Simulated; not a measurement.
Results of a calculation; reference values are marked as such.
Ionisation ladder of caesium, from Cs XLV to Cs LV. Each ion is in the ground configuration listed by NIST, and IE = E(next ion) - E(this ion), with E = 0 for the bare nucleus. Level of theory: non-relativistic Kohn-Sham, PBE, spin-polarised, spherical densities, point nucleus; open shells are filled with parallel spins first (spin-orbit coupling, left out, can overturn this in heavy ions); relativity is left out, which matters for an element this heavy (a radial shooting solver on a logarithmic mesh with Libxc functionals).

species    configuration  E (hartree)  IE, Delta-SCF (eV)  -e(HOMO) (eV)     HOMO  IE, NIST (eV)    kind  error (eV)
Cs XLV          [Ne] 3s1   -5706.0860              3358.1         3321.2    3s up           3485  theory      -126.9
Cs XLVI             [Ne]   -5582.6799              7957.9         7845.1       2p           7989  theory       -31.1
Cs XLVII    [He] 2s2 2p5   -5290.2333              8182.6         8070.5  2p down           8224  theory       -41.4
Cs XLVIII   [He] 2s2 2p4   -4989.5300              8403.7         8294.0  2p down           8484  theory       -80.3
Cs XLIX     [He] 2s2 2p3   -4680.6991              8705.5         8588.4    2p up           8726  theory       -20.5
Cs L        [He] 2s2 2p2   -4360.7780              8938.7         8822.4    2p up           9350  theory      -411.3
Cs LI       [He] 2s2 2p1   -4032.2876              9168.0         9054.3    2p up           9629  theory      -461.0
Cs LII          [He] 2s2   -3695.3694              9486.8         9402.3       2s           9974  theory      -487.2
Cs LIII         [He] 2s1   -3346.7345              9705.1         9620.2    2s up        10208.8  theory      -503.6
Cs LIV              [He]   -2990.0770               40217          39878       1s        41861.1  theory     -1644.5
Cs LV                1s1   -1512.1460               41148          40806    1s up        42913.1  theory     -1765.6

Reference values: NIST Atomic Spectra Database (exp. = measured, semi-emp. = semi-empirical, theory = theoretical value adopted there). The ionisation energy per charge of the ion left behind rises most, in proportion, at Cs LIV ([He]), from 183.12 to 744.75 eV. Relativity is left out here, which matters for elements this heavy. Open shells are spherical and high-spin; term and fine-structure splittings are not resolved.

Run times: 11 timed runs behind this took 0.04 to 0.08 s of wall time each (median 0.06 s), on one thread (processor not recorded).
